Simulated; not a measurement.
Values are calculated unless marked as measured or tabulated.
All-electron atom: the gallium ion Ga18+ in [Ne] 3s2 3p1 (the NIST ground configuration).

Level of theory: Dirac Kohn-Sham, PBE, spin-unpolarised, spherical densities, point nucleus; open shells are shared between the two j in proportion to 2j + 1; speed of light set to 1370.36 atomic units (10 times the physical value, a model run) (a radial shooting solver on a logarithmic mesh with Libxc functionals).

Energy parts (Ry):
total: -3495.84886
kinetic: 3495.57333
electron-nucleus: -7607.48977
Hartree: 722.48679
exchange-correlation: -106.41921

Orbitals (lengths in bohr, moments of r in powers of bohr; r(max) is where P^2 peaks):
1s1/2: occ. 2; eigenvalue (Ry) -793.8834; <r^2> 0.003270; r(max) 0.03260
2s1/2: occ. 2; eigenvalue (Ry) -140.7143; <r^2> 0.05613; r(max) 0.1847
2p1/2: occ. 2; eigenvalue (Ry) -130.8237; <r^2> 0.04366; r(max) 0.1469
2p3/2: occ. 4; eigenvalue (Ry) -130.8034; <r^2> 0.04367; r(max) 0.1469
3s1/2: occ. 2; eigenvalue (Ry) -51.26665; <r^2> 0.3464; r(max) 0.5176
3p1/2: occ. 0.333333; eigenvalue (Ry) -48.01981; <r^2> 0.3334; r(max) 0.4999
3p3/2: occ. 0.666667; eigenvalue (Ry) -48.01542; <r^2> 0.3334; r(max) 0.4999

The highest occupied level is 3p3/2 at -653.28 eV. The density falls to 0.001 e/bohr^3 at r = 1.34 bohr.

The run behind this took 0.06 s on one thread (processor not recorded).
